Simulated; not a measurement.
Task: All-electron atom: the rutherfordium ion Rf+ in [Rn] 5f14 6d0.5 7s2 7p0.5 (fractional occupations, a model configuration). Calculated with a radial shooting solver on a logarithmic mesh with Libxc functionals: Dirac Kohn-Sham, PBEsol, spin-unpolarised, spherical densities, point nucleus; open shells are shared between the two j in proportion to 2j + 1. Some entries of the table are withheld. Estimate them.

orbital,occ.,eigenvalue (hartree),<r> (bohr),<r^2> (bohr^2)
1s1/2,2,-5797.064,0.01119,0.0001799
2s1/2,2,-1137.569,0.04610,0.002596
2p1/2,2,-1100.065,0.03660,0.001734
2p3/2,4,-835.2208,0.04864,0.002889
3s1/2,2,-298.1343,0.1211,0.01697
3p1/2,2,(1),0.1130,0.01505
3p3/2,4,(2),0.1345,0.02106
3d3/2,4,-193.4808,0.1151,0.01555
3d5/2,6,-181.8202,0.1211,0.01710
4s1/2,2,-81.47805,0.2607,0.07697
4p1/2,2,-73.68219,0.2575,0.07569
4p3/2,4,-56.28638,0.2978,0.1008
4d3/2,4,-44.48162,(3),0.09717
4d5/2,6,-41.48203,(4),0.1046
4f5/2,6,-25.92528,0.2827,0.09262
4f7/2,8,-25.07291,0.2880,0.09598
5s1/2,2,-19.57893,0.5248,0.3083
5p1/2,2,-16.30093,(5),0.3264
5p3/2,4,-11.62910,(6),0.4352
5d3/2,4,(7),0.6733,0.5149
5d5/2,6,(8),0.7010,0.5581
6s1/2,2,-3.20484,1.140,1.453
6p1/2,2,-2.18970,(9),1.774
6p3/2,4,-1.42756,(10),2.621
5f5/2,6,-1.05821,0.9272,1.033
5f7/2,8,-0.94835,0.9566,1.104
7s1/2,2,-0.49289,2.975,9.913
6d3/2,0.2,-0.41473,2.291,6.138
6d5/2,0.3,-0.37112,2.453,7.040
7p1/2,0.166667,(11),3.625,14.80
7p3/2,0.333333,(12),4.336,21.14

Result: 
(1) 3p1/2 eigenvalue (hartree): -281.3100
(2) 3p3/2 eigenvalue (hartree): -218.3442
(3) 4d3/2 <r> (bohr): 0.2904
(4) 4d5/2 <r> (bohr): 0.3017
(5) 5p1/2 <r> (bohr): 0.5387
(6) 5p3/2 <r> (bohr): 0.6224
(7) 5d3/2 eigenvalue (hartree): -6.96110
(8) 5d5/2 eigenvalue (hartree): -6.28162
(9) 6p1/2 <r> (bohr): 1.256
(10) 6p3/2 <r> (bohr): 1.525
(11) 7p1/2 eigenvalue (hartree): -0.31100
(12) 7p3/2 eigenvalue (hartree): -0.23840

The run behind this needed 0.25 s of wall time on one thread (processor not recorded).
